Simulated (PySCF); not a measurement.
These are PySCF with B3LYP-D3(BJ)/def2-TZVP // PBE0-D4/def2-TZVP values and carry that method's errors. Gas-phase values, no solvent. One relaxed conformer stands for a flexible species; it need not be the lowest. B3LYP has the VWN-RPA correlation part, as in Gaussian. Excitations are Tamm–Dancoff values on a coarser integration grid. The basis has no diffuse functions, so Rydberg states are missing or too high.

Reference species (SMILES): `[SiH3]N[SiH2]N` (neutral, multiplicity 1).

* **HOMO–LUMO gap**: 7.30 eV
* **T1 excitation (TDA)**: 5.96 eV

Changed species: `[SiH3][SiH](N)N`.

### Question
Give the shifts of the HOMO–LUMO gap and T1 excitation (TDA).

### Answer
the HOMO–LUMO gap drops by 0.53 eV, to 6.77 eV; the T1 excitation (TDA) decreases by 0.51 eV, to 5.45 eV.
